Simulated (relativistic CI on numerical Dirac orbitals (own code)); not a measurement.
Radial parameters of Pu XLI

Method of calculation: Dirac-Coulomb-Breit CI, separate exchange-only KLI orbitals for each configuration, QED by a radiative potential, unscaled Slater integrals (own radial code, finite nucleus).

Slater integrals F^k, G^k are unscaled and averaged over j, outside the closed core [Ar] 3d10 4p6 4d10; ζ comes from projecting the Hamiltonian with its Breit term on Σ l·s of the shell.

- 4s2 4f8: F^2(4f,4f) = 344300, F^4(4f,4f) = 224940, F^6(4f,4f) = 164660, ζ(4f) = 34040 cm⁻¹; <r>(4f) = 0.3062, <r^2>(4f) = 0.1071 (bohr units).
- 4s2 4f7 5s: F^2(4f,4f) = 346790, F^4(4f,4f) = 226660, F^6(4f,4f) = 165960, ζ(4f) = 34598, G^3(4f,5s) = 46543 cm⁻¹; <r>(4f) = 0.3043, <r^2>(4f) = 0.1057, <r>(5s) = 0.5469, <r^2>(5s) = 0.3339 (bohr units).
- 4s2 4f6 5s2: F^2(4f,4f) = 349420, F^4(4f,4f) = 228490, F^6(4f,4f) = 167340, ζ(4f) = 35161 cm⁻¹; <r>(4f) = 0.3024, <r^2>(4f) = 0.1044 (bohr units).

Averages of the first 6 configurations, taken without configuration mixing, which lowers the lowest level and can move excited configurations by several eV; other configurations of the list can lie among them:

| Configuration | Parity | States | Average energy above the lowest level (eV) |
| --- | --- | --- | --- |
| 4s2 4f8 | even | 3003 | 50.7 |
| 4s2 4f7 5s | odd | 6864 | 360.2 |
| 4s2 4f6 5s2 | even | 3003 | 684.5 |
| 4s 4f9 | odd | 4004 | 1188.6 |
| 4f10 | even | 1001 | 2330.1 |
| 4f9 5s | odd | 4004 | 2641.1 |

Time and hardware: the calculation behind this took 0.99 s of wall time on one thread (processor not recorded).
